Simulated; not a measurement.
Question: Spin polarisation of the 5s1 shell in Rb. Start: [Kr] 5s(up 0.5, down 0.5); electrons of 5s are moved from spin down to spin up, other shells keep equal spins. Method: non-relativistic Kohn-Sham, PBE, spin-polarised, spherical densities, point nucleus; computed with a radial shooting solver on a logarithmic mesh with Libxc functionals. Estimate the energy gained and the exchange splitting at a moment of 0.75 Bohr magnetons.

Answer: At moment 0.75 the spin-polarisation energy is -0.072 eV and the 5s exchange splitting 0.382 eV, that is 0.509 eV per Bohr magneton; E = -I m^2/4 would give I = 0.512 eV.

Time and hardware: of two timed runs behind this, the shorter needed 0.15 s of wall time and the longer 0.16 s, on one thread (processor not recorded).
